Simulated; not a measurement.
Reactions of H₉NOSi₃ (`N[SiH]([SiH3])O[SiH3]`).

Gas-phase electronic energies from the program, PBE0-D4/def2-TZVP geometries. CCSD(T)/CBS adds triple-zeta CCSD(T) − MP2 to the extrapolated MP2 energy (def2 sets, frozen cores). This one scheme is used for every species. DFT in def2-TZVPP. def2 core potentials past Kr. For Br, Ge, In outer-core shells are correlated without core-valence functions, which leaves a few kJ/mol of doubt a bond. Scalar relativity is left out up to krypton. One conformer a species, not always the lowest.

```csv
reaction,CCSD(T)/CBS(def2) (kcal/mol)
`N[SiH]([SiH3])O[SiH3]` + `B[CH2][GeH2][CH3]` → `B[SiH]([SiH3])O[SiH3]` + `[CH3][GeH2][CH2]N`,49.0
`N[SiH]([SiH3])O[SiH3]` + CH₃OH → `CO[SiH](N)[SiH3]` + `O[SiH3]`,?
`N[SiH]([SiH3])O[SiH3]` + `[OH][In]([SH])[Br]` → `[SiH3][O][In]([SH])[Br]` + `N[SiH2]O[SiH3]`,-26.2
`N[SiH]([SiH3])O[SiH3]` + `[F][Al]1[SiH2][S]1` → `F[SiH]([SiH3])O[SiH3]` + `[NH2][Al]1[SiH2][S]1`,0.1
```

(1) Fill in the missing values. (Best estimate.)

Largest T1 diagnostic: 0.014, for `[F][Al]1[SiH2][S]1`.

Results:

(1) The program gave: `N[SiH]([SiH3])O[SiH3]` + CH₃OH → `CO[SiH](N)[SiH3]` + `O[SiH3]`: +4.2 kcal/mol.

Wall times of runs on species here: PBE0-D4/def2-TZVP vibrational analysis (6 runs), 22 s to 3.5 min each. They ran on 2 to 4 threads of Arm Neoverse V1 or Arm Neoverse V2 (where recorded). Some shared hosts; development build.
